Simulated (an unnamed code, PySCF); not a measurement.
Reaction 2 R1 + R2 + R3 + 2 R4 → 5 P1 + P2, each structure at its B3LYP-D3(BJ)/def2-SVP stationary point, reached from a drawn start (curvature not checked).
R1: CH4 (SMILES C), charge 0, multiplicity 1.
P1: H2 (SMILES [H][H]), charge 0, multiplicity 1.
R2, HCl (SMILES Cl) (charge 0, multiplicity 1):
```xyz
2

Cl     0.0000     0.0000     0.6448
H      0.0000     0.0000    -0.6448
```
R3: NH3 (SMILES N), charge 0, multiplicity 1.
R4, SiH4 (SMILES [SiH4]) (charge 0, multiplicity 1, Z-matrix in Å and degrees):
```
Si
H 1 1.4905
H 1 1.4905 2 109.47
H 1 1.4905 2 109.47 3 120.00
H 1 1.4905 2 109.47 3 -120.00
```
P2: C2H10ClNSi2 (SMILES C[Si](C)(Cl)N[SiH3]), charge 0, multiplicity 1.

P less R. No zero-point or thermal terms. One arrangement of each flexible species, with no search for the lowest.

Correlated levels freeze the cores. CBS(a, b) extrapolates the correlation energy as X⁻³ and adds the Hartree–Fock energy of set b.

The values were computed with the unnamed code; PySCF for the D3/D4 terms. All values are computed, each at the level named.

PBE/def2-TZVPP gives -19.11 kcal/mol for the reaction energy.

### Question
How do the other levels lie against it? Give each less PBE: PBE-D3(BJ)/def2-TZVPP, r2SCAN/def2-TZVPP, B3LYP/def2-TZVPP, wB97M-V/def2-TZVPP, MP2/CBS(cc-pV(T+d)Z, cc-pV(Q+d)Z), MP2/CBS(cc-pV(T+d)Z, cc-pV(Q+d)Z) + ΔCCSD(T)/cc-pV(T+d)Z.

### Answer
PBE-D3(BJ)/def2-TZVPP -6.12; r2SCAN/def2-TZVPP -7.99; B3LYP/def2-TZVPP 5.34; wB97M-V/def2-TZVPP -7.91; MP2/CBS(cc-pV(T+d)Z, cc-pV(Q+d)Z) -16.79; MP2/CBS(cc-pV(T+d)Z, cc-pV(Q+d)Z) + ΔCCSD(T)/cc-pV(T+d)Z -8.44 kcal/mol. 1 of 6 lie above PBE; the widest gap is to MP2/CBS(cc-pV(T+d)Z, cc-pV(Q+d)Z).
